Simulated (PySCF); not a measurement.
Structure with atom numbers: `[CH2:1]=[CH:2][C@@H:3]1[SiH2:4][CH2:5][C@H:6]1[C:7](=[CH2:8])[CH3:9]`. Each H is labelled by its parent atom. Ha(Si4), Ha(C5) are cis to C2 on the ring; Ha(C1) is cis to C3; Ha(C8) is cis to C6; Hb(Si4), Hb(C5) are trans to C2 on the ring; Hb(C1) is trans to C3; Hb(C8) is trans to C6.

- GIAO PBE0/pcSseg-1 shieldings
- structure optimised with GFN2-xTB
- program: PySCF
- equivalent nuclei averaged, non-relativistic, single conformer, isolated molecule

δ = σ(ref) − σ, references computed at the same level: 13C, 1H, 29Si against TMS.

```
  atoms  nucleus  count  Hirshfeld charge  δ (ppm)
  H(C3)       1H      1              0.03     2.68
 Hb(C1)       1H      1              0.04     4.87
     C1      13C      1             -0.12    113.8
 Hb(C8)       1H      1              0.04     5.35
     C6      13C      1             -0.02        ?
  H(C2)       1H      1              0.04        ?
     C3      13C      1             -0.11        ?
     C2      13C      1             -0.04        ?
     C5      13C      1             -0.17        ?
 Ha(C1)       1H      1              0.04     4.94
 Hb(C5)       1H      1              0.03     1.41
  H(C9)       1H      3              0.04     1.98
Hb(Si4)       1H      1             -0.08     4.94
 Ha(C8)       1H      1              0.04     5.33
     C8      13C      1             -0.12    115.5
    Si4     29Si      1              0.35    -36.2
     C7      13C      1              0.02    171.0
Ha(Si4)       1H      1             -0.08     4.51
  H(C6)       1H      1              0.04        ?
     C9      13C      1             -0.12     29.5
 Ha(C5)       1H      1              0.04        ?
```

Fill in the missing shifts.

Results:


- C2: 151.7 ppm, alkene CH; an sp2 carbon of a C=C bond
- C3: 49.1 ppm, allylic sp3 CH bonded to Si
- C6: 47.5 ppm, allylic sp3 CH; a saturated carbon with 3 carbon neighbours and no heteroatom attached
- C5: 16.9 ppm, sp3 CH2 bonded to Si
- H(C2): 6.33 ppm, hydrogen on an alkene CH; olefinic region
- H(C6): 2.49 ppm, hydrogen on an allylic sp3 CH; allylic position
- Ha(C5): 1.94 ppm, hydrogen on an sp3 CH2 bonded to Si

Shifts are as computed. Against solution values, carbons near 30 ppm lie about +3 ppm off and those near 130 ppm about +5 ppm. Of 1211 compounds with measured shifts, 218 miss one by over three times the rms of a fit or turn the order of signals round; such compounds aren't used in these exercises.

Run time: the PBE0/pcSseg-1 NMR shielding run behind this (23 atoms in its input) took 2.4 min of wall time on one thread of Intel Xeon at 2.5 GHz, with a peak memory of 1.1 GiB. The host was shared with other jobs.
